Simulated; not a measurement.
Level of theory: the program with B3LYP-D3(BJ)/def2-SVP. No frequencies were computed at this level.

Input:
```yaml
crystal:
  periodic: [false, false, false]
  atoms:
    - { symbol: B, position_ang: [-0.553779, -1.325023, 0.440067] }
    - { symbol: B, position_ang: [1.054647, -0.810584, 1.051089] }
    - { symbol: B, position_ang: [-1.245441, 0.945424, -1.243847] }
    - { symbol: B, position_ang: [1.069138, 0.871709, 1.445749] }
    - { symbol: B, position_ang: [-0.475261, -0.08368, 1.666103] }
    - { symbol: B, position_ang: [0.785832, -1.067869, -0.705725] }
    - { symbol: B, position_ang: [-0.903424, -0.748138, -1.22415] }
    - { symbol: B, position_ang: [0.447294, 0.372258, -1.634112] }
    - { symbol: B, position_ang: [1.692064, 0.332575, -0.188087] }
    - { symbol: B, position_ang: [-1.720222, -0.043704, 0.220058] }
    - { symbol: H, position_ang: [-0.975963, -2.373444, 0.774546] }
    - { symbol: H, position_ang: [1.716002, -1.578288, 1.651697] }
    - { symbol: H, position_ang: [-1.984507, 1.485221, -1.986032] }
    - { symbol: H, position_ang: [1.707794, 1.367491, 2.302938] }
    - { symbol: H, position_ang: [-0.892892, -0.254051, 2.755705] }
    - { symbol: H, position_ang: [1.392248, -1.918887, -1.251018] }
    - { symbol: H, position_ang: [-1.419457, -1.478218, -1.991062] }
    - { symbol: H, position_ang: [0.866558, 0.524996, -2.725736] }
    - { symbol: H, position_ang: [2.837883, 0.461227, -0.435634] }
    - { symbol: H, position_ang: [-2.864127, -0.191998, 0.465488] }
    - { symbol: H, position_ang: [-0.087572, 1.54409, -1.297955] }
    - { symbol: H, position_ang: [-1.579797, 1.256609, -0.020964] }
    - { symbol: H, position_ang: [1.312512, 1.498931, 0.327013] }
    - { symbol: H, position_ang: [-0.179631, 1.213453, 1.60407] }
basis:
  gaussian: { orbitals: def2-svp }
hamiltonian:
  xc: b3lyp
  dispersion: d3bj
relax:
  max_steps: 150
```

Output:

```
Functional definition: B3LYP
2382 factors; integrals over basis functions are off by at most 4.0e-4 eV
mean field evaluation 1: about -6978.6489 eV, gradient 5.2e1 eV
mean field evaluation 2: about -6969.1251 eV, gradient 7.9e1 eV
mean field evaluation 4: about -6987.7625 eV, gradient 5.0e0 eV
mean field evaluation 8: about -6987.9707 eV, gradient 4.4e-2 eV
mean field evaluation 16: about -6987.9707 eV, gradient 9.4e-6 eV
mean field -6987.97074769 eV, -256.8031883611 hartree, gradient 9.7e-6 eV, S^2 0.000000; 0 other end points of the search recorded, 0 dependent functions left out
reference -6987.97109365 eV, -256.8032010748 hartree; 32, 32 occupied and 178, 178 virtual orbitals, 2382 factors
relax step   1: F+E_penalty+E_count = -6989.51539963 eV  Δ(F+E_penalty+E_count) = +0.000e0 eV  max|allowed force component| = 9.989e-1 eV/Å  Δτ_max = 0.0000 Å  (29 SCF iters, accepted)
these checks for a lower state are left out or cut short: starts, cluster_reference, orbital_swaps, neighbouring_geometries, increment
2382 factors; integrals over basis functions are off by at most 4.1e-4 eV
mean field -6988.14240051 eV, -256.8094964859 hartree, gradient 7.7e-6 eV, S^2 0.000000; 0 other end points of the search recorded, 0 dependent functions left out
reference -6988.14275173 eV, -256.8095093926 hartree; 32, 32 occupied and 178, 178 virtual orbitals, 2382 factors
relax step   2: F+E_penalty+E_count = -6989.68740701 eV  Δ(F+E_penalty+E_count) = -1.720e-1 eV  max|allowed force component| = 3.973e-1 eV/Å  Δτ_max = 0.0568 Å  (31 SCF iters, accepted)
these checks for a lower state are left out or cut short: starts, cluster_reference, orbital_swaps, neighbouring_geometries, increment
2382 factors; integrals over basis functions are off by at most 4.0e-4 eV
mean field -6988.17654006 eV, -256.8107510910 hartree, gradient 5.5e-6 eV, S^2 0.000000; 0 other end points of the search recorded, 0 dependent functions left out
reference -6988.17689322 eV, -256.8107640695 hartree; 32, 32 occupied and 178, 178 virtual orbitals, 2382 factors
relax step   3: F+E_penalty+E_count = -6989.71990029 eV  Δ(F+E_penalty+E_count) = -3.249e-2 eV  max|allowed force component| = 9.788e-2 eV/Å  Δτ_max = 0.0198 Å  (31 SCF iters, accepted)
these checks for a lower state are left out or cut short: starts, cluster_reference, orbital_swaps, neighbouring_geometries, increment
2382 factors; integrals over basis functions are off by at most 3.9e-4 eV
mean field evaluation 32: about -6988.0386 eV, gradient 1.3e0 eV
mean field -6988.17884642 eV, -256.8108358483 hartree, gradient 2.6e-5 eV, S^2 0.000000; 0 other end points of the search recorded, 0 dependent functions left out
reference -6988.17919957 eV, -256.8108488264 hartree; 32, 32 occupied and 178, 178 virtual orbitals, 2382 factors
relax step   4: F+E_penalty+E_count = -6989.72301095 eV  Δ(F+E_penalty+E_count) = -3.111e-3 eV  max|allowed force component| = 3.129e-2 eV/Å  Δτ_max = 0.0142 Å  (30 SCF iters, accepted)
these checks for a lower state are left out or cut short: starts, cluster_reference, orbital_swaps, neighbouring_geometries, increment
2382 factors; integrals over basis functions are off by at most 3.9e-4 eV
mean field -6988.18007632 eV, -256.8108810460 hartree, gradient 2.4e-5 eV, S^2 0.000000; 0 other end points of the search recorded, 0 dependent functions left out
reference -6988.18042935 eV, -256.8108940197 hartree; 32, 32 occupied and 178, 178 virtual orbitals, 2382 factors
relax step   5: F+E_penalty+E_count = -6989.72328427 eV  Δ(F+E_penalty+E_count) = -2.733e-4 eV  max|allowed force component| = 1.522e-2 eV/Å  Δτ_max = 0.0108 Å  (24 SCF iters, accepted)
these checks for a lower state are left out or cut short: starts, cluster_reference, orbital_swaps, neighbouring_geometries, increment
2382 factors; integrals over basis functions are off by at most 3.9e-4 eV
mean field -6988.18005721 eV, -256.8108803440 hartree, gradient 1.7e-5 eV, S^2 0.000000; 0 other end points of the search recorded, 0 dependent functions left out
reference -6988.18041026 eV, -256.8108933181 hartree; 32, 32 occupied and 178, 178 virtual orbitals, 2382 factors
relax step   6: F+E_penalty+E_count = -6989.72356673 eV  Δ(F+E_penalty+E_count) = -2.825e-4 eV  max|allowed force component| = 3.058e-3 eV/Å  Δτ_max = 0.0070 Å  (24 SCF iters, accepted)
2382 factors; integrals over basis functions are off by at most 3.9e-4 eV
mean field evaluation 64: about -6988.1801 eV, gradient 1.1e-3 eV
mean field -6988.18005721 eV, -256.8108803440 hartree, gradient 1.7e-5 eV, S^2 0.000000; 1 other end points of the search recorded, 0 dependent functions left out
reference -6988.18041026 eV, -256.8108933181 hartree; 32, 32 occupied and 178, 178 virtual orbitals, 2382 factors
Total energy: -6989.72391977 eV, -256.8676162466 hartree
Atom 0 at    -0.553942    -1.324098     0.440438 Å, force    -0.002312     0.001606     0.001861 eV/Å
Atom 1 at     1.056600    -0.850308     1.044257 Å, force     0.002142     0.002688     0.003058 eV/Å
Atom 2 at    -1.249009     0.904669    -1.256964 Å, force     0.000499    -0.002551     0.000087 eV/Å
Atom 3 at     1.080677     0.830288     1.449547 Å, force     0.000019    -0.002509    -0.000646 eV/Å
Atom 4 at    -0.438146    -0.092541     1.680938 Å, force    -0.000697    -0.000193    -0.000303 eV/Å
Atom 5 at     0.785901    -1.066885    -0.705804 Å, force     0.001920     0.002396    -0.001441 eV/Å
Atom 6 at    -0.897671    -0.787917    -1.226074 Å, force    -0.002683     0.002831    -0.002444 eV/Å
Atom 7 at     0.412208     0.359810    -1.651259 Å, force     0.000728    -0.000157     0.000269 eV/Å
Atom 8 at     1.703411     0.318631    -0.151194 Å, force    -0.000406    -0.000539    -0.000736 eV/Å
Atom 9 at    -1.729361    -0.051270     0.180883 Å, force     0.000534    -0.000602     0.000626 eV/Å
Atom 10 at    -1.022551    -2.361150     0.815289 Å, force    -0.000165    -0.001402     0.000141 eV/Å
Atom 11 at     1.728912    -1.628953     1.655349 Å, force    -0.000440     0.000123    -0.000420 eV/Å
Atom 12 at    -1.975318     1.539655    -1.963398 Å, force    -0.000120     0.000670    -0.000048 eV/Å
Atom 13 at     1.687908     1.422706     2.292217 Å, force    -0.000005     0.000659     0.000198 eV/Å
Atom 14 at    -0.889653    -0.206041     2.782965 Å, force     0.000523    -0.000223     0.000574 eV/Å
Atom 15 at     1.434923    -1.889385    -1.287052 Å, force     0.000420    -0.001281    -0.000439 eV/Å
Atom 16 at    -1.422603    -1.528348    -2.005774 Å, force     0.000413     0.000100     0.000445 eV/Å
Atom 17 at     0.853722     0.576312    -2.741853 Å, force    -0.000491    -0.000184    -0.000614 eV/Å
Atom 18 at     2.853143     0.512566    -0.418976 Å, force     0.000515    -0.000248     0.000439 eV/Å
Atom 19 at    -2.889095    -0.142106     0.460109 Å, force    -0.000467    -0.000241    -0.000498 eV/Å
Atom 20 at    -0.063119     1.526778    -1.235215 Å, force     0.000975    -0.000154    -0.000222 eV/Å
Atom 21 at    -1.517959     1.247479     0.009537 Å, force    -0.000351    -0.000308     0.000744 eV/Å
Atom 22 at     1.252880     1.484759     0.293741 Å, force     0.000385    -0.000068    -0.000796 eV/Å
Atom 23 at    -0.201962     1.205451     1.538493 Å, force    -0.000935    -0.000414     0.000165 eV/Å
Dipole moment:    -0.063683     0.656391     0.072855 e Å
```

Cost: roughly 2.4 core-minutes.
